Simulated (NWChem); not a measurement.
```json
[
 {"": "A", "SMILES": "F[SiH](F)N", "formula": "SiNH3F2", "geometry optimised at": "PBE0/def2-SVP"},
 {"": "B", "SMILES": "ClCF", "formula": "CH2ClF", "geometry optimised at": "PBE0/def2-SVP"},
 {"": "C", "SMILES": "N[Si@H]1N[SiH2]O1", "formula": "Si2N2H6O", "geometry optimised at": "PBE0/def2-SVP"},
 {"": "D", "SMILES": "CC1=CCO1", "formula": "C4H6O", "geometry optimised at": "PBE0/def2-SVP"}
]
```

Rank by solvation free energy in water, lowest first, as NWChem gives it at B3LYP/def2-SVP with SMD on gas-phase geometries. Flexible species stand in one conformer each, which need not be the lowest.

C (-3.7 kcal/mol), A (-2.6 kcal/mol), D (-1.9 kcal/mol), B (-0.9 kcal/mol)
